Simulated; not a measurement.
`[CH3][Sn]([CH3])([F])[F]` + HI → `[CH3][Sn]([F])([F])[I]` + CH₄ at 600 K and 1 bar (ligand exchange at the Sn–C bond).

Calculated with an electronic-structure code (gas phase, PBE0-D4/def2-TZVP geometries, no zero-point term in ΔE). CBS: MP2 limit from def2 TZ/QZ plus the TZ coupled-cluster correction, frozen cores. This one scheme is used for every species. def2 core potentials past Kr. For I, Sn outer-core shells are correlated without core-valence functions, which leaves a few kJ/mol of doubt a bond.

| species | CCSD(T)/CBS energy (Eh) | H − E (kJ/mol) | S (J/(mol·K)) |
| --- | --- | --- | --- |
| `[CH3][Sn]([CH3])([F])[F]` | -493.41870 | 269.8 | 494.1 |
| HI | -298.03592 | 31.6 | 227.0 |
| `[CH3][Sn]([F])([F])[I]` | -751.03849 | 168.7 | 489.3 |
| CH₄ | -40.46206 | 140.4 | 215.7 |

H − E and S are ideal-gas, rigid-rotor, harmonic terms from PBE0-D4/def2-TZVP. 1 Eh = 2625.50 kJ/mol, R = 8.31446 J/(mol·K).

Task: By hand: ΔE, ΔH, ΔS and ΔG.

Result: ΔE = (-751.03849) + (-40.46206) − (-493.41870) − (-298.03592) = -0.04593 Eh = -120.6 kJ/mol. Δ(H − E) = 168.7 + 140.4 − 269.8 − 31.6 = 7.7, so ΔH = -112.9 kJ/mol. ΔS = 489.3 + 215.7 − 494.1 − 227.0 = -16.1 J/(mol·K). ΔG = -112.9 − 600 × (-16.1)/1000 = -103.2 kJ/mol.

Task: By hand: the equilibrium constant, and the temperature at which ΔG would vanish if ΔH and ΔS stayed fixed.

Result: log₁₀ K = −ΔG/(RT ln 10) = 9.0. ΔG = 0 at ΔH/ΔS = 7012 K, far beyond where these terms or the molecules hold.

ΔH outweighs TΔS. A doubt of 5 kJ/mol in ΔE shifts log₁₀ K by 0.4 here. Modes under 60 cm⁻¹, often nearly free rotors, make the harmonic entropy too high. These are equilibria of isolated gas molecules and say nothing of rates. Largest T1 diagnostic: 0.013 (customary marks: 0.02 for closed shells, 0.045 for open ones).

Wall-clock times of runs on species here (2 to 11 atoms): PBE0-D4/def2-TZVP relaxation (4 runs), 0.85 to 30 s each; PBE0-D4/def2-TZVP vibrational analysis (4 runs), 1.7 s to 2.6 min each. They ran on 2 to 4 threads of Arm Neoverse V2 (where recorded). Some hosts were shared, and the program was a development build.
